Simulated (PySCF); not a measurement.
Here is a job for PySCF.
```python
from pyscf import gto, scf, dft

mol = gto.M(
    atom='''
Se    0.000000   -0.000000    0.000000
F     1.112814    1.521769   -0.007870
F     1.521789   -1.112795    0.006445
F    -1.112814   -1.521769    0.007870
F    -1.521789    1.112795   -0.006445
''',
    basis='6-31g',
    charge=0,
    spin=2,
    verbose=4,
)

mf = dft.UKS(mol)
mf.xc = 'pbe0'
mf.kernel()
```

### Question
What does this run give for the nuclear repulsion energy, HOMO energy?

### Answer

```yaml
nuclear_repulsion_energy: 430.6107 Eh
HOMO energy: -9.75 eV
```

These values belong to triplet SeF4 at a nearly square-planar geometry, not to the molecule's ground state, which is a see-saw-shaped closed-shell singlet. The HOMO is the highest occupied spin-up level.
